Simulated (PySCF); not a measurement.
## Computed properties of B(H)2(F)(HOMe) (CH₆BFO), SMILES BF.CO (of its parts, which are bonded in the computed structure), neutral, multiplicity 1

B(H)2(F)(HOMe) (CH₆BFO), SMILES BF.CO (of its parts, which are bonded in the computed structure), neutral, multiplicity 1. Coordinates come from a B3LYP-D3(BJ)/def2-SVP optimisation. The values are those of a single conformer. All values are computed for the isolated molecule unless a solvent is named; none is compared with measurement here.

**Structure.** All 24 harmonic modes at B3LYP-D3(BJ)/def2-SVP (PySCF) are real, so it is a minimum.

**Vibrations.** The strongest infrared lines (harmonic, unscaled, degenerate partners summed) lie at 2510 cm⁻¹ (309 km/mol, H 89 %, B 11 %), 2445 cm⁻¹ (165 km/mol, H 95 %), 1292 cm⁻¹ (145 km/mol, H 62 %, B 29 %). The softest mode is at 82 cm⁻¹ and the zero-point energy is 49.4 kcal/mol.

**Electronic structure.** PBE0/def2-TZVP (PySCF) places the frontier levels at -7.75 and 0.13 eV, a gap of 7.88 eV, and gives a dipole moment of 4.92 D and a mean polarisability of 35.8 bohr³.

**Excitations.** TDA-PBE0/def2-SVPD (PySCF) has S1 at 6.40 eV (194 nm, f = 0.004, weak); the most intense of the 10 singlets computed lies at 9.19 eV (f = 0.07). T1 (TDA) is at 6.25 eV, 0.15 eV under S1. No vertical singlet excitation falls in the visible range (under 3.1 eV).

**NMR.** GIAO shifts at HF/pcSseg-1 (PySCF) (non-relativistic, atoms alike by connectivity averaged): ¹³C at 52.9 ppm against TMS; ¹H from 2.1 to 4.0 ppm against TMS; ¹⁹F at -155.3 ppm against CFCl3; ¹¹B at -0.2 ppm against BF3.
